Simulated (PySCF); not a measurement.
F$_{4}$OW, triplet, geometry from GFN2-xTB (such geometries of metal compounds can be far from the true shape) (an excited spin state: tungsten(VI) is d⁰ here, and the ground state is a closed-shell singlet) (core potentials on W).

Input for PySCF:
```python
from pyscf import gto, scf, dft

mol = gto.Mole()
mol.atom = '''
    W     0.005982   -0.119436    0.006868
    O     0.771866   -0.294012    1.585369
    F    -1.384011    0.593294   -0.988063
    F     0.840760    1.655764    0.577823
    F     1.083755    0.380215   -1.469503
    F    -1.275795   -1.385898    0.414055
'''
mol.basis = 'def2-svp'
mol.ecp = {'W': 'def2-svp'}
mol.charge = 0
mol.spin = 2
mol.verbose = 4
mol.build()

mf = dft.UKS(mol)
mf.xc = 'wb97x'
mf = mf.density_fit(auxbasis='def2-universal-jkfit')
mf.kernel()
```

Give the total energy at the level PySCF with DF-WB97X/def2-SVP.

-541.2843 Eh

What is the nuclear repulsion energy at this geometry, with the core potential's reduced charge on W?

319.4387 Eh

Give the dipole moment at the level DF-WB97X/def2-SVP.

2.18 D

Give the HOMO energy at the level DF-WB97X/def2-SVP.

-10.66 eV

These values belong to the state on which the SCF converged, which isn't shown to be the lowest.

Roughly what does it cost on one core?

about 30 core-seconds (a rough figure).
